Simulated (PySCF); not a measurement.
Input for PySCF:
```python
from pyscf import gto, scf, solvent

mol = gto.M(
    atom='''
Si   -0.00000000   -0.00000000   -0.51650126
C     0.00000000    0.00000000    1.20516961
''',
    basis='aug-cc-pvdz',
    spin=2,
    verbose=4,
)

mf = scf.UHF(mol)
mf = mf.PCM()
mf.with_solvent.method = 'IEF-PCM'
mf.with_solvent.eps = 19.264
mf.kernel()
```

Q: What does this run give for the HOMO energy, dipole moment, nuclear repulsion energy, <S^2>, Mulliken (on the basis functions themselves) charges in atom order, total energy?

A: 
| Quantity | Result |
|---|---|
| HOMO energy | -8.35 eV |
| dipole moment | 0.79 D |
| nuclear repulsion energy | 25.8185 Eh |
| <S^2> | 2.515 |
| Mulliken (on the basis functions themselves) charges in atom order | Si1 0.38, C2 -0.38 |
| total energy | -326.6294 Eh |

These values belong to the state on which the SCF converged, which isn't shown to be the lowest.
